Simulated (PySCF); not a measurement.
Computed structure and properties of Ra(CCH)2

System: Ra(CCH)2 (singlet); start: displaced along the imaginary mode (C2v). Method: PySCF 2.14.0, RKS TPSS, Ra CRENBL with ECP78, C def2-SVP, H def2-SVP; non-relativistic Hamiltonian with scalar-relativistic core potentials where named; density fitting; no spin-orbit coupling.

Input of the relaxation:

```python
mol = gto.M(atom='''
Ra    -0.02638     0.00553     0.00000
C      0.24467    -0.05133     2.80502
C      0.01694    -0.00355     4.04990
H     -0.15634     0.03280     5.12960
C      0.24467    -0.05133    -2.80502
C      0.01694    -0.00355    -4.04990
H     -0.15634     0.03280    -5.12960''',
    basis={'Ra': 'CRENBL', 'C': 'def2-SVP', 'H': 'def2-SVP'},
    ecp={'Ra': 'CRENBL'},
    charge=0, spin=0)
mf = dft.RKS(mol, xc='TPSS')
mf.grids.atom_grid = (50, 194)
mf = mf.density_fit()  # fitting sets: Ra AutoAux, C def2-universal-JKFIT, H def2-universal-JKFIT
mf.conv_tol = 1e-08; mf.max_cycle = 55
mf.kernel(dm0)  # dm0: converged density of the start geometry
# quasi-Newton relaxation in Cartesian coordinates to a largest gradient under 0.00045 Eh/bohr, steps kept in the point group
```

Run from Python with OMP_NUM_THREADS=2; the lines above give its settings. Where DIIS fails, smearing, a level shift and second-order steps follow.
It took 2.3 min on 2 threads of Arm Neoverse V1 (shared host), from the converged density of the start.

Course of the relaxation:

```
step  energy above end (eV)  largest force component within the symmetry (eV/Å)
   0                 0.3541                                               1.553
   1                 0.3213                                               1.502
   2                 0.2917                                               0.184
   3                 0.2738                                               0.379
   4                 0.2092                                               1.157
   5                 0.1531                                               1.578
   6                 0.1026                                               1.009
   7                 0.0608                                               0.090
  26                 0.0012                                               0.183
  27                 0.0005                                               0.050
  28                 0.0003                                               0.042
  29                 0.0001                                               0.054
  30                 0.0000                                               0.032
  31                 0.0000                                               0.012
```
(The steps between are left out.)

Relaxed geometry (C2v):

```xyz
7

Ra   -1.6244    0.3407    0.0000
C    -0.2246    0.0471    2.3037
C     0.3207   -0.0673    3.4143
H     0.8082   -0.1696    4.3721
C    -0.2246    0.0471   -2.3037
C     0.3207   -0.0673   -3.4143
H     0.8082   -0.1696   -4.3721
```

```
     contact      Å
Ra1–C2 (CCH)  2.712
Ra1–C5 (CCH)  2.712
```

On the finer grid (75, 302):

* HOMO: -5.21 eV
* LUMO: -2.12 eV
* Dipole about the centre of mass: 7.43 D
* Set of Mulliken populations of Ra1 outside the core potential: s 2.19, p 6.07, d 0.56
* D3(BJ) dispersion energy (not in the energies): -0.162 eV

```json
{"atom": "Ra1", "Mulliken (e)": "1.18", "Löwdin (e)": "0.93", "spin (e)": "0.00"}
{"atom": "C2", "Mulliken (e)": "-0.32", "Löwdin (e)": "-0.38", "spin (e)": "0.00"}
{"atom": "C3", "Mulliken (e)": "-0.28", "Löwdin (e)": "-0.11", "spin (e)": "0.00"}
{"atom": "H4", "Mulliken (e)": "0.00", "Löwdin (e)": "0.03", "spin (e)": "0.00"}
{"atom": "C5", "Mulliken (e)": "-0.32", "Löwdin (e)": "-0.38", "spin (e)": "0.00"}
{"atom": "C6", "Mulliken (e)": "-0.28", "Löwdin (e)": "-0.11", "spin (e)": "0.00"}
{"atom": "H7", "Mulliken (e)": "0.00", "Löwdin (e)": "0.03", "spin (e)": "0.00"}
```

No frequency check is given for this geometry.

Taking off one CCH (charge -1, singlet; the rest: singlet) in vacuum, both parts rigid, costs 6.83 eV; the small basis without counterpoise inflates it. Most of it is the attraction of opposite charges; other ways to part are cheaper, and one spin state was tried for the rest.

Rigid scan of CCH along the line from its metal:

```tsv
distance to C2 (Å)	energy (eV)
2.41	0.416
2.51	0.166
2.61	0.037
2.71	0.000
2.81	0.030
2.91	0.109
3.11	0.359
3.41	0.836
3.81	1.478
4.31	2.156
```

One start shape was tried, so this needn't be the lowest isomer.
